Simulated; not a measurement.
Ra3+, 85 electrons, occupied as [Hg] 6p5.

Calculated with a radial shooting solver on a logarithmic mesh with Libxc functionals: scalar-relativistic Kohn-Sham, BLYP, spin-unpolarised, spherical densities, point nucleus.

Energy parts (hartree):
total: -24973.6917
kinetic: 28897.8582
electron-nucleus: -62758.9039
Hartree: 9324.0635
exchange-correlation: -436.7095

Orbitals (lengths in bohr, moments of r in powers of bohr):
orbital  occ.  eigenvalue (hartree)       <r^4>   <1/r>
1s          2             -3832.143   2.465e-07   113.8
2s          2             -704.9954  0.00003451   26.77
2p          6             -593.8685  0.00003023   22.83
3s          2             -175.5452    0.001224   9.896
3p          6             -144.3445    0.001420   8.774
3d         10             -115.4880    0.001092   8.181
4s          2             -43.73624     0.02547   4.298
4p          6             -33.53301     0.03486   3.815
4d         10             -22.66151     0.04482   3.443
4f         14             -10.91046     0.05757   3.087
5s          2              -9.80401      0.5034   1.894
5p          6              -6.75565      0.8420   1.635
5d         10              -3.42860       1.945   1.325
6s          2              -2.13921       12.99  0.7937
6p          5              -1.42762       29.19  0.6411

The highest occupied level is 6p at -38.848 eV. For comparison, the ionisation energy in NIST's Atomic Spectra Database is 41 eV (theoretical). In exact Kohn-Sham theory the highest level is minus the ionisation energy, but local and semilocal functionals leave it too shallow, through self-interaction and a potential that decays too fast; potentials with the right tail come closer. The density falls to 0.001 e/bohr^3 at r = 3.75 bohr.

Beside tabulated values, note that spin-unpolarised runs miss the spin-polarisation part of the exchange energy of open shells, and scalar-relativistic runs lack spin-orbit coupling.

Cost: the calculation behind this took 0.13 s (wall time) on one thread (processor not recorded).
